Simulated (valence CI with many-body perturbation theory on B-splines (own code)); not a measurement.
**Rn⁵⁴⁺ in brief**

Level of theory: valence CI with perturbative core correlation (CI+MBPT): four valence electrons over a frozen Dirac-Fock core [Ar] 3d10, a basis of 11 s, 11 p, 10 d, 8 f, 5 g, 2 h functions for each j, with the one-electron correlation potential Σ1, the two-electron term Σ2, the three-electron term Σ3, Breit, model QED; selected CI, second order for the rest, scaled by the run's own slope (own B-spline code, finite nucleus).

The last digits are not significant, and no measured levels were compared; by estimate large intervals hold to a few tenths of a per cent, small ones and those within an open d or f shell to about a per cent. Among the levels kept, up to 430 cm⁻¹ of a level comes from second order outside the variational space, and about a tenth of that is noise between levels of different J, which matters for small intervals.

Levels are named by their leading jj configuration (3d3/2^4 stands for four electrons in 3d with j = 3/2), which in mixed levels can hold well under half, so a name can repeat and another be missing.

Rates and lifetimes use the calculated energies. Strong lines usually hold to 10 to 20 %, long lifetimes can be off by a factor of two.

(1) What is the ground level?

(2) How well does LS coupling describe the low levels?

(3) Where does the other parity begin?

(4) What is the ionisation energy?

(5) Among levels below 78.760 Ry, which E1 lines absorb most strongly from the ground level?

(6) Name the longest-lived excited levels whose lifetime is computed, and their main decay.

Answers

(1) (4s^2 4p1/2^2) J=0, composition 69 % 4s2 4p2 3P + 31 % 4s2 4p2 1S.

(2) Among the lowest 20 levels the leading LS term, summed over configurations, holds 59 % on average. For single configurations the figures are 58 % in LS and 97 % in jj coupling. Terms mix most in the J = 2 level at 39.788 Ry, where the leading one holds 30 %.

(3) At (4s 4p1/2^2 4p3/2) J=2, 24.924 Ry.

(4) 3435 eV; NIST lists 3433 ± 5 eV (theoretical).

(5) to (4s^2 4p1/2 4d3/2) J=1 at 2.885 nm, f = 1.79; to (4s 4p1/2^2 4p3/2) J=1 at 3.471 nm, f = 0.633; to (4s 4p1/2 4p3/2^2) J=1 at 2.167 nm, f = 0.00107.

(6) (4s^2 4p1/2 4p3/2) J=2 at 15.848 Ry lives 273 ns, mostly by E2 to (4s^2 4p1/2^2) J=0; (4s^2 4p1/2 4p3/2) J=1 at 15.459 Ry lives 17.3 ns, mostly by M1 to (4s^2 4p1/2^2) J=0; (4s^2 4p3/2 4d5/2) J=4 at 49.171 Ry lives 12.2 ns, mostly by M1 to (4s^2 4p1/2 4d5/2) J=3.

A run of the calculation behind this needed 2.9 min of wall time on one thread of Arm Neoverse V1. The host was shared with other jobs.
